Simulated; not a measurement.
A made-up structure of CH4BNS, singlet:

```xyz
8
angstrom
N -1.1356 0.7171 -0.3055
C 0.0784 0.7610 0.0714
B 0.9060 -0.5746 0.2435
S 0.1394 -2.1238 -0.0888
H 0.5854 -3.3996 -0.2407
H 0.5705 1.7204 0.2827
H 2.0457 -0.5702 0.5950
H -1.0529 -1.5763 -0.4222
```

It is relaxed with PBE-D4/def2-SVP and then PBE0-D4/def2-TZVP. Atoms count as bonded within 1.22 times the sum of their covalent radii (H–H: 0.88 Å). The end point is not checked to be a true minimum.

(1) Does its bonding change? (A judgement: the text doesn't fix the answer.)

## Answers

(1) The calculation gives: Yes. Formed: N1–H8; broken: S4–H8.

Where it ends: The first stage lowers the energy by 4.65 eV in 17 steps. It ends as CH₄BNS ([NH][CH][BH][SH]):
N1  (-1.131, 0.576, -0.441)
C2  (-0.009, 0.453, 0.152)
B3  (0.905, -0.818, 0.142)
S4  (0.123, -2.394, 0.361)
H5  (1.203, -3.173, 0.180)
H6  (0.353, 1.354, 0.664)
H7  (2.085, -0.745, -0.019)
H8  (-1.392, -0.300, -0.903)
(Å)

Labels in which every atom is bracketed show which atoms are joined, not bond orders.

For scale, one of the runs: PBE0-D4/def2-TZVP relaxation, 154 basis functions, launched by `dft run in.yaml --threads 2 --pin off --events-out ev --progress --plain --max-ram 4352MiB`. The run took about 42 s on 2 CPU threads of an Arm Neoverse V1 (shared host).
